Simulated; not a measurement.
Relaxation of CH₉NO₂Si₂ (15 atoms, charge 0, multiplicity 1), to a largest force component of 0.02 eV/Å in at most 40 steps.

These are results of an electronic-structure code, RKS PBE0-D4/STO-3G, not measurements.

```xyz
15
Properties=species:S:1:pos:R:3
Si 0.000 0.000 0.000
H 0.000 0.000 1.460
N 1.716 0.000 -0.606
H 2.215 -0.918 -0.787
H 2.217 0.918 -0.778
O -0.791 1.371 -0.559
Si -2.400 1.426 -1.040
H -3.212 0.642 -0.114
H -2.862 2.811 -1.038
H -2.527 0.874 -2.385
O -0.791 -1.371 -0.559
C -1.536 -2.268 0.250
H -1.225 -2.158 1.310
H -2.619 -2.040 0.157
H -1.349 -3.311 -0.083
```

Where does it end, and by what steps?

It did not converge within its limit. Limits of this set-up: minimal basis. After 39 steps the energy has fallen by 0.777 eV; H5 moved furthest, 1.81 Å.

| step | energy less start (eV) | largest force component (eV/Å) | accepted |
| --- | --- | --- | --- |
| 0 | 0.0000 | 2.127 | yes |
| 2 | -0.5199 | 0.470 | yes |
| 4 | -0.5435 | 1.618 | yes |
| 6 | -0.6206 | 0.222 | yes |
| 8 | -0.6369 | 0.152 | yes |
| 10 | -0.6517 | 0.502 | yes |
| 12 | -0.6671 | 0.218 | yes |
| 14 | -0.6771 | 0.641 | no |
| 16 | -0.6932 | 0.130 | yes |
| 18 | -0.7021 | 0.212 | yes |
| 20 | -0.7142 | 0.158 | yes |
| 22 | -0.7253 | 0.217 | yes |
| 24 | -0.7414 | 0.325 | yes |
| 26 | -0.7553 | 0.339 | no |
| 28 | -0.7666 | 0.446 | no |
| 30 | -0.7727 | 0.086 | yes |
| 32 | -0.7743 | 0.060 | yes |
| 34 | -0.7756 | 0.035 | yes |
| 36 | -0.7763 | 0.044 | yes |
| 38 | -0.7768 | 0.032 | yes |
| 39 | -0.7770 | 0.031 | yes |

```xyz
15
Properties=species:S:1:pos:R:3
Si -0.009 -0.154 0.198
H 0.543 -0.294 1.529
N 1.236 0.370 -0.909
H 2.190 0.080 -0.612
H 1.114 -0.001 -1.873
O -1.249 0.965 0.323
Si -2.089 1.402 -1.084
H -2.980 0.343 -1.517
H -2.878 2.564 -0.745
H -1.212 1.727 -2.192
O -0.622 -1.624 -0.439
C -1.594 -2.212 0.458
H -1.173 -2.481 1.450
H -2.477 -1.564 0.645
H -1.965 -3.144 -0.005
```

Time of the run: 2.9 min on 1 thread of Arm Neoverse V1, on a shared host, peak memory 0.16 GiB.
